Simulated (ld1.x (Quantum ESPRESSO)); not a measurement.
## Which setting gave this result? (Pa, TM)

Base potential:

| Property | Result |
| --- | --- |
| Element | protactinium |
| Generator | ld1.x (Quantum ESPRESSO) 7.5 |
| Type | norm-conserving Troullier–Martins (Kleinman–Bylander form) |
| Functional | Wu–Cohen |
| Relativity | scalar-relativistic |
| Frozen core | [Xe] 4f14 5d10 6s2 |
| Valence charge | 11 |
| Reference configuration | 5f2 6p6 6d1 7s2 7p0 |
| Partial waves | 7s (bound): rc 2.75 bohr; 6d (bound): rc 2.65 bohr; 5f (bound): rc 1.90 bohr; 6p (bound): rc 2.45 bohr |
| Local potential | the p channel |
| Core correction | a·sin(br)/r model core, default radius (core density twice the valence density) |

Cutoffs, loose and tight: the cutoffs (Ry, on a coarse ladder) from which the occupation-weighted sum of valence levels, in a spherical-Bessel basis at the reference potential, stays within 10 and 1 mRy of its value at 400 Ry. They do not see the model core or the augmentation charge, which bear on the density cutoff. Test errors are all-electron minus pseudo excitation energies from the reference, over the configurations 5f2 6p6 6d1 7s1 7p0; 5f2 6p6 6d1 7s0 7p0; 5f2 6p6 6d0 7s0 7p0; 5f2 6p6 6d0 7s2 7p1; 5f2 6p6 6d1 7s1 7p1; 5f2 6p6 6d1.5 7s1.5 7p0; 5f2 6p6 6d2 7s0 7p0; variants that change the core or the reference have their own tests. The largest error is taken over the tests solved by every variant that gives reliable tests at all, those not shown here included: 5f2 6p6 6d0 7s0 7p0; 5f2 6p6 6d1 7s0 7p0; 5f2 6p6 6d1 7s1 7p0; 5f2 6p6 6d1.5 7s1.5 7p0; 5f2 6p6 6d2 7s0 7p0.

Only the f radius is moved:

| f radius (bohr) | cutoff, loose | cutoff, tight | bound ghosts | largest test error (meV) |
| --- | --- | --- | --- | --- |
| 1.28 | 110 Ry | 140 Ry | s | -29 |
| 1.54 | 90 Ry | 110 Ry | s | -29 |
| 1.7 | 80 Ry | 100 Ry | s | -29 |
| 2.34 | 55 Ry | 70 Ry | s | -27 |
| 2.58 | 50 Ry | 60 Ry | s | -26 |
| 2.82 | 45 Ry | 50 Ry | s | -24 |

**Question.** One more run gave cutoff, loose: 60 Ry; cutoff, tight: 70 Ry; bound ghosts: s; largest test error (meV): -28. Which value of the f radius was used?

**Answer.** 2.2 bohr. The loose cutoff moves one way along this sweep, from 110 Ry at 1.28 to 45 Ry at 2.82 bohr, which places the run between 1.7 and 2.34 bohr.

Time and hardware: 8 timed runs behind this needed 2.2 s of wall time each, on one thread (processor not recorded).
